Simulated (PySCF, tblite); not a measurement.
Isomers of C5H8OSi. Method: GFN2-xTB as coded in tblite; computed harmonic values from a numerical Hessian at the method's own geometry, unscaled. The method is semi-empirical: single wavenumbers can be off by several per cent or more. Modes of hydrogen on silicon can be 10 to 20 % off. One conformer each.

Electronic energies: PBE0-D3(BJ)/def2-SVP at its own geometries (PySCF, gas phase).

```json
{"SMILES": "C#C[Si@H]1CCCO1", "electronic energy, lowest = 0 (kcal/mol)": "8.0"}
{"SMILES": "CC#C/C=C\\O[SiH3]", "electronic energy, lowest = 0 (kcal/mol)": "30.5"}
{"SMILES": "[SiH3]OC1=CC=CC1", "electronic energy, lowest = 0 (kcal/mol)": "0.0"}
{"SMILES": "CC#C/C=C/O[SiH3]", "electronic energy, lowest = 0 (kcal/mol)": "31.9"}
{"SMILES": "C#CC(=C)CO[SiH3]", "electronic energy, lowest = 0 (kcal/mol)": "44.5"}
{"SMILES": "COC1=CC=C[SiH2]1", "electronic energy, lowest = 0 (kcal/mol)": "24.4"}
{"SMILES": "[SiH3]Cc1ccco1", "electronic energy, lowest = 0 (kcal/mol)": "4.3"}
{"SMILES": "C=CC#C[SiH2]OC", "electronic energy, lowest = 0 (kcal/mol)": "30.5"}
```

How do GFN2-xTB zero-point energies change the relative energies?

```tsv
SMILES	ZPE (kcal/mol)	of it from modes above 1550 cm⁻¹	electronic (kcal/mol)	with ZPE, lowest = 0 (kcal/mol)	lowest mode (cm⁻¹)	rings
[SiH3]OC1=CC=CC1	68.6	36.3	0.0	0.0	51	1
[SiH3]Cc1ccco1	68.9	34.2	4.3	4.6	32	1
C#C[Si@H]1CCCO1	71.9	36.7	8.0	11.3	70	1
COC1=CC=C[SiH2]1	69.6	34.7	24.4	25.4	104	1
CC#C/C=C\O[SiH3]	66.9	37.1	30.5	28.8	25	0
C=CC#C[SiH2]OC	68.0	38.0	30.5	29.9	13	0
CC#C/C=C/O[SiH3]	66.7	37.1	31.9	30.0	36	0
C#CC(=C)CO[SiH3]	66.4	37.4	44.5	42.3	29	0
```

The zero-point energies span 5.5 kcal/mol, from `C#CC(=C)CO[SiH3]` to `C#C[Si@H]1CCCO1`. The order is unchanged.

And how do the electronic energies of GFN2-xTB itself compare?

`[SiH3]OC1=CC=CC1` 0.0; `[SiH3]Cc1ccco1` 23.4; `C#C[Si@H]1CCCO1` 37.3; `COC1=CC=C[SiH2]1` 56.7; `CC#C/C=C\O[SiH3]` 31.3; `C=CC#C[SiH2]OC` 48.7; `CC#C/C=C/O[SiH3]` 30.9; `C#CC(=C)CO[SiH3]` 46.0 kcal/mol, lowest = 0. Against the energies above, taken from the same isomer `[SiH3]OC1=CC=CC1`, the largest difference is 32.3 kcal/mol. The two levels were optimised apart and needn't hold the same conformer.

What do entropy and thermal enthalpy add at 298.15 K and 1 bar (rigid rotor, harmonic oscillator, one conformer each)?

```json
{"SMILES": "[SiH3]OC1=CC=CC1", "point group": "Cs", "symmetry number": "1", "S (cal/(mol K))": "87.0", "H − H(0) (kcal/mol)": "5.49", "ZPE + H − H(0) − TS (kcal/mol)": "48.1"}
{"SMILES": "[SiH3]Cc1ccco1", "point group": "C1", "symmetry number": "1", "S (cal/(mol K))": "88.2", "H − H(0) (kcal/mol)": "5.49", "ZPE + H − H(0) − TS (kcal/mol)": "48.0"}
{"SMILES": "C#C[Si@H]1CCCO1", "point group": "C1", "symmetry number": "1", "S (cal/(mol K))": "87.7", "H − H(0) (kcal/mol)": "5.66", "ZPE + H − H(0) − TS (kcal/mol)": "51.4"}
{"SMILES": "COC1=CC=C[SiH2]1", "point group": "Cs", "symmetry number": "1", "S (cal/(mol K))": "85.9", "H − H(0) (kcal/mol)": "5.58", "ZPE + H − H(0) − TS (kcal/mol)": "49.6"}
{"SMILES": "CC#C/C=C\\O[SiH3]", "point group": "C1", "symmetry number": "1", "S (cal/(mol K))": "98.3", "H − H(0) (kcal/mol)": "6.71", "ZPE + H − H(0) − TS (kcal/mol)": "44.3"}
{"SMILES": "CC#C/C=C/O[SiH3]", "point group": "C1", "symmetry number": "1", "S (cal/(mol K))": "98.5", "H − H(0) (kcal/mol)": "6.83", "ZPE + H − H(0) − TS (kcal/mol)": "44.2"}
{"SMILES": "C#CC(=C)CO[SiH3]", "point group": "Cs", "symmetry number": "1", "S (cal/(mol K))": "97.2", "H − H(0) (kcal/mol)": "6.60", "ZPE + H − H(0) − TS (kcal/mol)": "44.0"}
```

Not tabulated: `C=CC#C[SiH2]OC` (lowest mode only 13 cm⁻¹).

Wall-clock times with 15 atoms in the input: PBE0-D3(BJ)/def2-SVP geometry optimisation in PySCF (8 runs), 2.4 to 4.4 min each. They ran on one thread of Intel Xeon at 2.5 GHz. The hosts were shared, so the times are rough.
